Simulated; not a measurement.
Molecule: CH3BFO (charge 0, doublet). It need not be the lowest isomer of its formula. 
Coordinates optimised at B3LYP-D3(BJ)/def2-TZVP:
```
C
H 1 1.0884
H 1 1.0884 2 109.56
H 1 1.0893 2 110.04 3 121.11
O 1 1.4425 2 107.97 3 -117.35
B 5 1.3282 1 123.80 2 -120.81
F 6 1.3299 5 124.58 1 0.00
```
Charge 0, spin multiplicity 2.

Wanted: atomisation energy (electronic, to ground-state atoms), in kcal/mol. Cores are frozen in the correlated levels unless marked. UHF or UKS for open shells. Spin-orbit coupling is left out. No relativistic terms. The coupled-cluster limit lacks core correlation, which all-electron functionals hold. Basis-set limits of correlation are two-point, X^-3; Hartree-Fock from the larger set.

| level | program | atomisation energy (kcal/mol) |
|---|---|---|
| HF/6-31G | unnamed code | 445.9 |
| BLYP-D3(BJ)/def2-TZVPD | unnamed code + dftd3 | 671.2 |

**Question.** Predict the CCSD(T)/CBS(cc-pVTZ,cc-pVQZ) result.

**Answer.** 665.6 kcal/mol, so BLYP-D3(BJ)/def2-TZVPD differs from it by 5.6 kcal/mol.
